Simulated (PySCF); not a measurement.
**A series of derivatives of FCC([SiH3])C(Cl)Cl**

Parent skeleton `[F:1][CH2:2][CH:3]([SiH3:4])[CH:5]([Cl:6])[Cl:7]`; one hydrogen on atom 4 is replaced by X. Hydrogens on one atom are averaged.

Theory: geometry: GFN2-xTB, shielding tensors at PBE0/pcSseg-1 (GIAO), in PySCF 2.14 (relativity neglected, equivalent nuclei averaged, no solvent model, a single conformation).

References, each an isolated molecule treated in the same way: $^{19}$F vs CFCl3; TMS for $^{13}$C, $^{29}$Si, $^{1}$H; $^{35}$Cl vs HCl.

**Question.** Give δ (ppm) for X = CH2SiH3, ethynyl, F, CH2F, CH2Cl, vinyl.

**Answer.** 
| X | SMILES | F1 | C2 | C3 | Si4 | C5 | Cl6 | Cl7 | H(C2) | H(C3) |
| --- | --- | --- | --- | --- | --- | --- | --- | --- | --- | --- |
| CH2SiH3 | FC[C@H]([SiH2]C[SiH3])C(Cl)Cl | -265.3 | 86.6 | 44.7 | -29.6 | 87.0 | 251.0 | 289.1 | 5.49 | 2.14 |
| ethynyl | C#C[SiH2][C@@H](CF)C(Cl)Cl | -265.3 | 85.6 | 42.5 | -63.8 | 87.8 | 251.1 | 282.9 | 5.42 | 2.41 |
| F | FC[C@H]([SiH2]F)C(Cl)Cl | -265.7 | 84.9 | 45.9 | 5.4 | 85.5 | 289.1 | 248.6 | 5.46 | 2.75 |
| CH2F | FC[SiH2][C@H](CF)C(Cl)Cl | -261.4 | 85.3 | 41.7 | -42.9 | 86.4 | 256.0 | 282.6 | 5.45 | 2.79 |
| CH2Cl | FC[C@H]([SiH2]CCl)C(Cl)Cl | -264.6 | 85.3 | 40.5 | -35.9 | 86.0 | 280.7 | 257.5 | 5.45 | 2.83 |
| vinyl | C=C[SiH2][C@@H](CF)C(Cl)Cl | -255.6 | 84.8 | 47.0 | -41.4 | 87.5 | 273.0 | 285.9 | 4.95 | 1.77 |

**Question.** Which position responds most, and to which substituents?

**Answer.** Si4: from -63.8 ppm with ethynyl to 5.4 ppm with F.

Unscaled 19F shifts against computed CFCl3 carry errors that often reach 10 to 50 ppm.

Cost: 6 timed runs behind this (PBE0/pcSseg-1 NMR shielding; inputs of 14 to 20 atoms) took 33 to 76 s of wall time each (median 58 s), on one thread of Arm Neoverse V1. The hosts were shared, so the times are rough.
